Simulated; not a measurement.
Trial structure: C2H8Cl2Si2 (intended: SMILES C[Si@H](Cl)C[SiH2]Cl), flat 2D drawing with 0.05 A of noise.

```xyz
14

C      1.9640    -0.6758     0.0081
Si     1.2472     1.0993     0.0490
Cl     3.1001     1.7424    -0.0505
C     -0.5752     0.3587    -0.0499
Si    -2.3242    -0.3286    -0.0155
Cl    -4.1892    -1.0537     0.0994
H      1.0655    -1.2980     0.0042
H      2.9670    -0.3854     0.0617
H      2.3281    -1.8433    -0.0251
H      0.7046     2.3356     0.0227
H     -0.3860    -0.6849     0.0215
H     -0.9880     1.4358    -0.1111
H     -2.9626     1.0042    -0.0312
H     -1.9511    -1.7062     0.0166
```
Charge 0, spin multiplicity 1.

Q: What does the optimisation end at, by PBE/def2-TZVP, restricted as run?

A: After 37 energy evaluations the energy has fallen by 280.8 kcal/mol and the intended bonds are there. The end point (C1): minimum.

Final geometry:
```xyz
14

C      1.6792    -0.9812     0.1312
Si     1.0671     0.7831     0.0321
Cl     1.2376     1.6722     1.9043
C     -0.7202     0.9298    -0.5515
Si    -1.9451    -0.3937    -0.0495
Cl    -1.9802    -0.6648     2.0065
H      1.0988    -1.5637     0.8607
H      2.7345    -1.0000     0.4375
H      1.5983    -1.4728    -0.8506
H      1.9372     1.5837    -0.8835
H     -0.7027     0.9215    -1.6578
H     -1.1016     1.9187    -0.2508
H     -3.3314    -0.0293    -0.4670
H     -1.5713    -1.7035    -0.6617
```

Another start of this set ends 1.28 kcal/mol lower at this level (same bonds; that end against this one: another conformation, C–Si–C–Si torsions 171° against 35°; C1). Bonds are judged by distance (1.2 times the sum of covalent radii, 1.32 for bridging hydrogen, 1.5 where pieces are held stiffly; atoms across a flat four-ring of two O, N, S or halogen bridges, and doubly bridged s-block atoms, are not joined).

The first relaxation and Hessian took about 17 core-minutes (a rough figure).
